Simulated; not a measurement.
C₂H₁₀O₅Si₂Zr⁺, that is (OMe)2Zr(OSiH2)2O with one electron fewer, relaxed as a doublet with UKS PBE-D4/def2-SVP, starting from the PBE-D4/def2-SVP geometry of the neutral singlet. Force threshold 0.03 eV/Å.

In the def2 sets Zr takes a core potential; there is no spin–orbit coupling.

Start:

```xyz
20

Zr   -0.3779   -0.0401   -0.1070
O    -1.6302    1.4345   -0.0432
C    -2.5294    2.4991    0.0042
O    -1.1649   -1.6919   -0.7392
C    -1.7440   -2.8740   -1.1998
O     0.5162   -0.2946    1.6416
Si    2.1036   -0.1660    2.1603
O     3.0698    0.2731    0.8598
Si    2.8559    0.6038   -0.7721
O     1.2341    0.4342   -1.1550
H    -2.3546    3.1307    0.9054
H    -3.5827    2.1366    0.0410
H    -2.4255    3.1521   -0.8928
H    -1.2988   -3.1859   -2.1718
H    -1.5879   -3.7046   -0.4747
H    -2.8413   -2.7549   -1.3507
H     2.2104    0.8964    3.2143
H     2.5782   -1.4899    2.6827
H     3.6721   -0.3720   -1.5674
H     3.2970    2.0134   -1.0355
```

| step | energy (eV) | largest force component (eV/Å) | SCF passes |
| --- | --- | --- | --- |
| 1 | -29474.9648 | 0.524 | 33 |
| 2 | -29474.9955 | 0.336 | 32 |
| 3 | -29475.0021 | 0.118 | 31 |
| 4 | -29475.0035 | 0.054 | 30 |
| 5 | -29475.0040 | 0.022 | 31 |
| 6 | -29475.0043 | 0.012 | 30 |

Force components are those of the run's own axes.

End:

```xyz
20

Zr   -0.361   -0.035   -0.101
O    -1.671    1.426   -0.049
C    -2.544    2.506   -0.014
O    -1.209   -1.683   -0.747
C    -1.745   -2.880   -1.206
O     0.542   -0.284    1.625
Si    2.130   -0.165    2.170
O     3.099    0.272    0.865
Si    2.884    0.603   -0.770
O     1.247    0.433   -1.126
H    -2.393    3.097    0.921
H    -3.598    2.134    0.032
H    -2.429    3.155   -0.906
H    -1.307   -3.168   -2.186
H    -1.612   -3.689   -0.454
H    -2.848   -2.759   -1.354
H     2.229    0.913    3.209
H     2.594   -1.501    2.672
H     3.680   -0.394   -1.559
H     3.311    2.019   -1.021
```

By distances, no bond broke or formed. The bond that changes most is Zr1–O2, from 1.94 to 1.96 Å (atoms count from 1).

The force fell under the threshold at step 5, but the optimiser went on. No frequencies were taken in this run, so the end may be a saddle point.

Hardware: 2 threads of AMD EPYC 7R13 on a shared host and a share (18 GiB) of an NVIDIA H100 80GB HBM3. Wall time 25 s, peak host memory 0.88 GiB.
